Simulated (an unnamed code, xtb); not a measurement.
One start, two levels: AlBF6, start arrangement: two intended bridges, planar ring.

```xyz
8

Al    -0.3982    -0.8442    -0.8886
B      0.4268     0.9048     0.9523
F     -2.1371    -1.1617    -1.0985
F      0.7905    -1.6928    -1.9060
F     -0.5149     1.5770     1.7583
F      1.8042     1.1562     1.1186
F     -0.0587     1.0480    -0.9022
F      0.0873    -0.9873     0.9660
```
Charge 0, spin multiplicity 1.

With GFN2-xTB as run in xtb the first stationary point (first-order saddle, 25i cm⁻¹; C2v, probably held by the symmetry of the start) lies 55.7 kcal/mol below the start; after following the imaginary mode down by a further 2.16 kcal/mol, the atoms rearrange to a network that is three-dimensional, 7 bonds (1 Al with 4 neighbours, 1 B with 3 neighbours, 5 F with 1 neighbour, 1 F with 2 neighbours); point group Cs.

### Question
What does PBE0-D3(BJ)/def2-TZVP, restricted as run in the unnamed code give from the same start?

### Answer
A different structure: the first stationary point (minimum) lies 69.6 kcal/mol below the start; the atoms rearrange to a network that is three-dimensional, 8 bonds (1 Al with 4 neighbours, 1 B with 4 neighbours, 4 F with 1 neighbour, 2 F with 2 neighbours); point group C2v.
Bonds (Å): Al1–F3 1.626, Al1–F4 1.626, Al1–F7 1.800, Al1–F8 1.800, B2–F5 1.318, B2–F6 1.318, B2–F7 1.539, B2–F8 1.539; angles (°): F3–Al1–F4 123.5, F3–Al1–F7 111.9, F3–Al1–F8 111.9, F4–Al1–F7 111.9, F4–Al1–F8 111.9, F7–Al1–F8 75.8, F5–B2–F6 121.4, F5–B2–F7 109.9, F5–B2–F8 109.9, F6–B2–F7 109.9, F6–B2–F8 109.9, F7–B2–F8 91.9, Al1–F7–B2 96.1, Al1–F8–B2 96.1.  Bonds are judged by distance (1.2 times the sum of covalent radii, 1.32 for bridging hydrogen, 1.5 where pieces are held stiffly; atoms across a flat four-ring of two O, N, S or halogen bridges, and doubly bridged s-block atoms, are not joined).
